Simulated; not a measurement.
Correlation energies of CH3AsFNO (`N=C(F)O[AsH2]`) by basis set

```
atom   x (Å)   y (Å)   z (Å)
  N1  -1.153  -0.106   0.883
  C2  -0.313  -0.875   0.358
  F3  -0.384  -2.204   0.368
  O4   0.758  -0.492  -0.286
 As5   1.034   1.338  -0.188
  H6  -1.906  -0.601   1.344
  H7   2.048   1.227  -1.326
  H8  -0.085   1.712  -1.154
```

Total charge 0; spin multiplicity 1. Correlated methods include outer-core shells of As, which these sets cover unevenly. Scalar relativity is left out up to krypton. Geometry: relaxed with PBE0-D4/def2-TZVP. It is one conformer, not always the lowest. Frozen core, restricted reference.

| basis | HF (Eh) | MP2 corr. |
| --- | --- | --- |
| def2-SVP | -2502.06205 | -0.88863 |
| def2-TZVPP | -2502.67389 | -1.10382 |
| def2-QZVPP | -2502.73146 | -1.45368 |

Estimate the CCSD correlation energy and the (T) correction in each basis where they were run (hartree).


```
     basis  CCSD corr.       (T)
  def2-SVP    -0.91048  -0.02650
def2-TZVPP    -1.11664  -0.04476
```

Wall times of runs on this molecule (8 atoms): PBE0-D4/def2-SVP single point, 1 s; PBE0-D4/def2-QZVPP single point, 5.5 s; MP2/def2-QZVPP single point, 14 s; PBE0-D4/def2-TZVP vibrational analysis, 89 s. They ran on 4 threads of AMD EPYC 7B13. The hosts were shared, and the program was a development build.
